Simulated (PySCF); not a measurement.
Two species compared at the same levels of theory.

First species: CH10O2Si3.
SMILES with atom numbers: `[SiH3:1][CH2:2][O:3][SiH2:4][O:5][SiH3:6]` (hydrogens: H7, H8, H9 on Si1; H10, H11 on C2; H12, H13 on Si4; H14, H15, H16 on Si6)

Second species: C2H9FOSi3.
SMILES with atom numbers: `[F:1]/[C:2]([SiH3:3])=[CH:4]\[SiH2:5][O:6][SiH3:7]` (hydrogens: H8, H9, H10 on Si3; H11 on C4; H12, H13 on Si5; H14, H15, H16 on Si7)

Levels: PBE0/def2-SVPD for dipole moment, HOMO energy, LUMO energy, HOMO–LUMO gap, static isotropic polarisability and electronic spatial extent ⟨r²⟩ about the centre of nuclear charge; TDDFT PBE0/def2-SVPD for lowest singlet excitation; TDA PBE0/def2-SVPD for lowest triplet excitation (Tamm–Dancoff); GFN2-xTB for rotational constant A and rotational constant C. Geometries: GFN2-xTB. Each structure is a single optimised conformer of the isolated species, non-relativistic unless stated. Electronic properties by PySCF.

Dipoles, sizes and rotational constants follow the conformer. The torsions of the flexible species, by atom-mapped SMILES:
- `[SiH3:1][CH2:2][O:3][SiH2:4][O:5][SiH3:6]`: Si1–C2–O3–Si4 137°, C2–O3–Si4–O5 -42°, O3–Si4–O5–Si6 -7°
- `[F:1]/[C:2]([SiH3:3])=[CH:4]\[SiH2:5][O:6][SiH3:7]`: C2–C4–Si5–O6 180°, C4–Si5–O6–Si7 180°

Values for the first species:

```
Dipole moment                                                     : 1.00 D
HOMO energy                                                       : -7.88 eV
LUMO energy                                                       : -0.08 eV
HOMO–LUMO gap                                                     : 7.80 eV
Lowest singlet excitation                                         : 6.70 eV
Lowest triplet excitation (Tamm–Dancoff)                          : 6.50 eV
Static isotropic polarisability                                   : 95.8 au
Electronic spatial extent ⟨r²⟩ about the centre of nuclear charge : 1488 bohr²
Rotational constant A                                             : 2.470 GHz
Rotational constant C                                             : 0.785 GHz
```

(1) Estimate the same properties for the second species, and the change in each.

Answers

(1) 
```
                                                         property       first      second  second less first
                                                    dipole moment      1.00 D      1.32 D            +0.32 D
                                                      HOMO energy    -7.88 eV    -7.83 eV           +0.05 eV
                                                      LUMO energy    -0.08 eV    -0.86 eV           -0.78 eV
                                                    HOMO–LUMO gap     7.80 eV     6.97 eV           -0.83 eV
                                        lowest singlet excitation     6.70 eV     6.26 eV           -0.44 eV
                         lowest triplet excitation (Tamm–Dancoff)     6.50 eV     4.01 eV           -2.49 eV
                                  static isotropic polarisability     95.8 au    108.7 au           +12.9 au
electronic spatial extent ⟨r²⟩ about the centre of nuclear charge  1488 bohr²  2447 bohr²         +959 bohr²
                                            rotational constant A   2.470 GHz   4.145 GHz         +1.675 GHz
                                            rotational constant C   0.785 GHz   0.435 GHz         -0.350 GHz
```

On the first: The polarisability is 14.20 Å³ as a volume (1 au = 0.148185 Å³), or 1.29 au for each of the 74 electrons. S1 lies 1.10 eV below the HOMO–LUMO gap; its leading configuration is HOMO→LUMO, weight 0.94.

On the second: No computed singlet falls in the visible range (750 to 380 nm, 1.65 to 3.26 eV); S1 lies 3.00 eV above its blue end. The polarisability is 16.10 Å³ as a volume (1 au = 0.148185 Å³), or 1.36 au for each of the 80 electrons. GFN2-xTB frequencies show an imaginary mode (35i cm⁻¹), so this geometry is no minimum at that level.

Of two timed runs behind this (TDDFT PBE0/def2-SVPD; inputs of 16 atoms), the shorter took 50 s of wall time and the longer 53 s, on one thread of Arm Neoverse V1 or Arm Neoverse V2. The hosts were shared, so the times are rough.
